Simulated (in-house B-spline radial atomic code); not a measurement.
**LDA exchange-only excitations of Mc³⁺**

Method: LDA exchange-only. Computed with a B-spline radial code for spherical atoms: linear response of the closed shell [Rn] 5f14 6d10 7s2 with the functional's adiabatic kernel; scalar-relativistic (spin-free one-electron X2C), finite nucleus, no spin-orbit coupling, no double excitations, S, P, D and F terms only; shells from n = 5 respond. Only terms of natural parity with L up to 3 were computed.

The configuration is carried over from the isoelectronic series.

Spin-orbit coupling is strong here, so these LS terms don't match observed levels.

Command:
```bash
python run_td.py task.json out
```
Settings (radii: box in bohr, nucleus in fm):
```
Z                        115
electrons                112
configuration            [Rn] 5f14 6d10 7s2
hamiltonian              x2c
method                   lda,
box_radius               23.08
rms_radius               6.10357
intervals                71
```

Run time, properties included: 5.2 s on 1 thread of Arm Neoverse N1, with other jobs on the host.

The lowest states, in the order of their Tamm-Dancoff energies; the method's threshold (minus the highest occupied level) is 41.81 eV. Labels give the largest channel, * marks a mixed state, and oscillator strengths are full-response dipole values. Semilocal kernels can invert the small singlet-triplet splittings of Rydberg terms. Energies in eV:

```tsv
state	full response	Tamm-Dancoff	oscillator strength
7s → 7p 3P	15.548	15.620	-
7s → 7p 1P	?	?	?
6d → 7p 3P	20.113	20.143	-
6d → 7p 3F	20.230	20.252	-
6d → 7p 1F	20.839	20.847	-
6d → 7p 1P	22.108	22.386	1.77
7s → 8s 3S	26.144	26.150	-
7s → 8s 1S	26.715	26.735	-
7s → 7d 3D	28.105	28.114	-
7s → 7d 1D	28.454	28.457	-
6d → 8s 3D	30.51	30.51	-
6d → 8s 1D	30.69	30.70	-
7s → 8p 3P	?	?	-
7s → 6f 3F	30.73	30.75	-
7s → 8p 1P	30.99	31.01	0.000193
7s → 6f 1F	31.39	31.40	-
6d → 7d 3S	32.08	32.10	-
6d → 7d 3D	32.51	32.52	-
6d → 7d 1D	32.76	32.77	-
7s → 9s 1S*	33.61	33.62	-
7s → 9s 3S	33.65	33.66	-
6d → 7d 1S*	34.42	34.58	-
```

**Question.** Where does 7s → 8p 3P lie?

**Answer.** At 30.73 eV in full response, 30.74 eV in Tamm-Dancoff.

**Question.** Where does 7s → 7p 1P lie?

**Answer.** At 17.665 eV in full response, 17.845 eV in Tamm-Dancoff, oscillator strength 0.914.

**Question.** How large is the singlet-triplet splitting of 7s → 7p (P terms) in Tamm-Dancoff?

**Answer.** 2.23 eV, from the unrounded values.

**Question.** What polarisabilities and dispersion coefficient does the method give?

**Answer.** Dipole 9.406 bohr³, quadrupole 24.44 bohr⁵, C6 79.06 hartree·bohr⁶ for two such species.
